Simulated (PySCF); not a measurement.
Compound: 2-chlorophenetole, C₈H₉ClO.
Atom-mapped SMILES: `[CH3:1][CH2:2][O:3][c:4]1[cH:5][cH:6][cH:7][cH:8][c:9]1[Cl:10]` (hydrogens: H11, H12, H13 on C1; H14, H15 on C2; H16 on C5; H17 on C6; H18 on C7; H19 on C8)

Computed with PBE0-D3(BJ)/def2-SVP geometry optimisation, gas phase in PySCF.

(1) What internal coordinates does the optimisation give?

## Answers

(1) 
| bond | length (Å) | order |
| --- | --- | --- |
| C1–C2 | 1.514 | single |
| C2–O3 | 1.412 | single |
| O3–C4 | 1.342 | single |
| C4–C5 | 1.400 | aromatic |
| C5–C6 | 1.395 | aromatic |
| C6–C7 | 1.391 | aromatic |
| C7–C8 | 1.395 | aromatic |
| C8–C9 | 1.390 | aromatic |
| C9–Cl10 | 1.728 | single |
| C4–C9 | 1.409 | aromatic |
| C1–H11, C1–H12, C1–H13 | 1.100 | single |
| C2–H14, C2–H15 | 1.102 | single |
| C5–H16 | 1.090 | single |
| C6–H17 | 1.092 | single |
| C7–H18 | 1.092 | single |
| C8–H19 | 1.091 | single |

Bonds in one row agree within 0.01 Å and their mean is given. Orders are formal, as drawn. A selection of angles:
| angle | degrees |
| --- | --- |
| C1–C2–O3 | 112.7 |
| C2–O3–C4 | 120.3 |
| O3–C4–C5 | 125.2 |
| O3–C4–C9 | 116.7 |
| C5–C4–C9 | 118.1 |
| C4–C5–C6 | 120.7 |
| C5–C6–C7 | 120.6 |
| C6–C7–C8 | 119.4 |
| C7–C8–C9 | 120.2 |
| C8–C9–Cl10 | 120.1 |
| C4–C9–C8 | 121.0 |
| C4–C9–Cl10 | 118.9 |

Dihedral angles: C1–C2–O3–C4 -77° (synclinal); C2–O3–C4–C5 -7° (synperiplanar). The mirror-image conformer, all signs reversed, is as good.

The C–C distances run from 1.390 Å (C8–C9, aromatic) to 1.514 Å (C1–C2, drawn single), a spread of 0.124 Å. Of the pairs four or more bonds apart, H14···H16 is among the closest relative to their van der Waals radii: 2.09 Å, 87 % of the sum of Bondi's values. O3 (aryl ether oxygen) is bent (angle 120.3°). The 2 C–O bonds span 1.342 Å (O3–C4, drawn single) to 1.412 Å (C2–O3, drawn single), a spread of 0.070 Å. The 6-membered ring C4–C5–C6–C7–C8–C9 has internal angles of 118.1° to 121.0°; it is planar, 0.00 Å rms from its mean plane, widest ring torsion 0°.

Point group: C1 (no symmetry element, even within 0.4 Å). No PBE0-D3(BJ)/def2-SVP frequencies stand behind this structure, so it isn't proved a minimum. The numbers are those of one conformer.

Time and hardware: the PBE0-D3(BJ)/def2-SVP geometry optimisation behind this (19 atoms in its input) needed 7.6 min (wall time) on one thread (processor not recorded).
